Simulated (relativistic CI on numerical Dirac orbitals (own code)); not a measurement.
**Sensitivity of the levels of Rg20+ to α and to the nuclear radius**

Computed by Dirac-Coulomb-Breit CI, KLI orbitals optimised for each configuration, derivatives by finite differences, unscaled Slater integrals, QED left out (own radial code, finite nucleus).

Configurations in the expansion (outside the closed core [Xe] 4f14 5d10 6p6): 5f5.6s2, 5f4.6s2.7s, 5f3.6s2.7s2, 5f4.6s.7s2, 5f5.7s2. Levels of other configurations are missing.

With x = (α/α₀)² − 1 an excitation energy changes as ω = ω₀ + qx; K = 2q/ω₀ is the relative enhancement. Terms are leading LS components, so labels can repeat. The field-shift factor is F = δν/δ⟨r²⟩ for the transition from the lowest level.

Lowest level 5f5.6s2 4G°_5/2.

```tsv
Level	ω₀ (cm⁻¹)	q (cm⁻¹)	F (GHz/fm²)
5f5.6s2 6H°_7/2	41096.8	49210	28.2
5f5.6s2 6H°_5/2	46835.3	46720	28.2
5f5.6s2 6F°_3/2	49903.4	47160	28.9
5f5.6s2 6F°_1/2	55827.4	50890	31.6
5f5.6s2 6H°_9/2	60850.2	56600	34.9
5f5.6s2 2L°_15/2	63276.5	44570	30.3
5f5.6s2 4I°_11/2	67905.8	52260	34.3
5f5.6s2 4I°_13/2	71170.8	50640	34.2
5f5.6s2 6F°_7/2	71544.7	61060	38.6
5f5.6s2 6F°_9/2	82133.5	59630	39.9
5f5.6s2 6F°_5/2	89852.0	59450	41.2
5f5.6s2 4G°_11/2	93573.8	62490	43.2
5f5.6s2 4I°_9/2	100576.3	86540	54.7
5f5.6s2 4P°_3/2	100993.8	53100	40.5
5f5.6s2 6F°_5/2	101216.8	91550	56.9
5f5.6s2 4F°_3/2	105499.7	93320	58.4
5f5.6s2 4M°_15/2	105867.1	95750	59.5
5f5.6s2 6H°_11/2	106263.8	93930	58.8
5f5.6s2 6H°_13/2	108907.3	97720	60.9
5f5.6s2 2P°_1/2	109615.9	88370	57.1
5f5.6s2 4H°_7/2	111794.3	81870	54.7
5f5.6s2 4M°_17/2	114174.9	92660	59.8
5f5.6s2 4G°_7/2	117536.1	95270	61.4
```

At this charge energies of transitions that change n are usually good to better than 1 %, and those within a shell (Δn = 0) to a few per cent. Terms inside the open d or f shell come out 10 to 20 % too wide with unscaled integrals.

Question: Which transition from the lowest level has the largest |K|?

Answer: 5f5.6s2 6H°_7/2 at 41096.8 cm⁻¹, K = 2.39.
